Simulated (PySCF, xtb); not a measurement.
C₂H₁₁NSi₂, SMILES C[SiH2]N[SiH2]C. The values are those of a single conformer.

Harmonic wavenumbers (cm⁻¹) from GFN2-xTB run with xtb at its own minimum, in rising order: 29, 53, 102, 125, 131, 178, 196, 227, 469, 485, 552, 616, 674, 678, 731, 750, 772, 791, 812, 819, 826, 833, 869, 983, 1194, 1375, 1375, 1493, 1493, 1499, 1500, 2183, 2200, 2216, 2229, 3035, 3035, 3037, 3037, 3053, 3054, 3473.

Q: What does PBE0-D3(BJ)/def2-SVP in PySCF give at its own minimum? (The exact figures need the calculation; the answer reports its results.)

A: 19, 20, 152, 170, 202, 213, 236, 381, 472, 491, 597, 678, 683, 707, 746, 758, 835, 885, 894, 906, 927, 937, 954, 960, 1196, 1260, 1262, 1426, 1427, 1428, 1430, 2204, 2209, 2226, 2236, 3052, 3052, 3157, 3158, 3160, 3161, 3613. Paired by order, the mean absolute difference is 58 cm⁻¹ and the zero-point energies are 76.0 and 77.9 kcal/mol.
